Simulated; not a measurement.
Start from `C[O][Al]([OH])[Cl]` and change one atom or group to get `C[O][Al]([OH])[O][SiH3]`.

PBE0-D4/def2-TZVP geometries, multiplicity 1. Each molecule was computed in one conformer, which needn't be the lowest.

```json
{"property": "HOMO energy (B3LYP/def2-TZVPP) / eV", "`C[O][Al]([OH])[Cl]`": "-8.14"}
{"property": "HOMO energy (PBE/def2-TZVPP) / eV", "`C[O][Al]([OH])[Cl]`": "-6.83"}
{"property": "LUMO energy (B3LYP/def2-TZVPP) / eV", "`C[O][Al]([OH])[Cl]`": "-0.91"}
{"property": "HOMO energy (PBE0/def2-TZVPP) / eV", "`C[O][Al]([OH])[Cl]`": "-8.38"}
{"property": "LUMO energy (PBE0/def2-TZVPP) / eV", "`C[O][Al]([OH])[Cl]`": "-0.60"}
{"property": "HOMO–LUMO gap (PBE/def2-TZVPP) / eV", "`C[O][Al]([OH])[Cl]`": "5.35"}
```

(1) What does the change do to each property? (Best estimate.)

Results:

(1) Computed: 
```csv
property,`C[O][Al]([OH])[O][SiH3]`,shift
HOMO energy (B3LYP/def2-TZVPP) / eV,-7.98,0.16
HOMO energy (PBE/def2-TZVPP) / eV,-6.66,0.17
LUMO energy (B3LYP/def2-TZVPP) / eV,-0.87,0.04
HOMO energy (PBE0/def2-TZVPP) / eV,-8.21,0.17
LUMO energy (PBE0/def2-TZVPP) / eV,-0.58,0.02
HOMO–LUMO gap (PBE/def2-TZVPP) / eV,5.21,-0.14
```

B3LYP here is the variant with VWN-RPA as its local correlation; programs differ in this.

Positive LUMOs are unbound, so they and the gaps depend on the basis.

Wall-clock times of runs on species here: PBE0-D4/def2-TZVP vibrational analysis (2 runs), 86 to 93 s each. They ran on 2 to 4 threads of AMD EPYC 7R13 or Intel Xeon at 2.6 GHz, plus one NVIDIA H100 GPU for one of the runs. Shared hosts and GPUs; development build.
